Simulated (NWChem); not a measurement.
```json
[
 {"": "A", "SMILES": "C([Si@@H](O)F)(=C)F", "formula": "C2H4F2OSi", "geometry optimised at": "B3LYP/6-31G* (spherical d)"},
 {"": "B", "SMILES": "[Cl][MoH4][Cl]", "formula": "MoH4Cl2", "geometry optimised at": "PBE0/def2-SVP"},
 {"": "C", "SMILES": "[CH3][Ge][SiH3]", "formula": "CH6GeSi, singlet", "geometry optimised at": "PBE-D3(BJ)/def2-SVP"},
 {"": "D", "SMILES": "[O]=[W](=[O])([SH])[Cl]", "formula": "WHSO2Cl", "geometry optimised at": "PBE0/def2-SVP"}
]
```

Rank by dipole moment, lowest first, as NWChem gives it at B3PW91/def2-SVP; def2 core potentials past Kr. Flexible species stand in one conformer each, which need not be the lowest.

B (0.59 D), C (1.17 D), A (1.54 D), D (2.58 D)
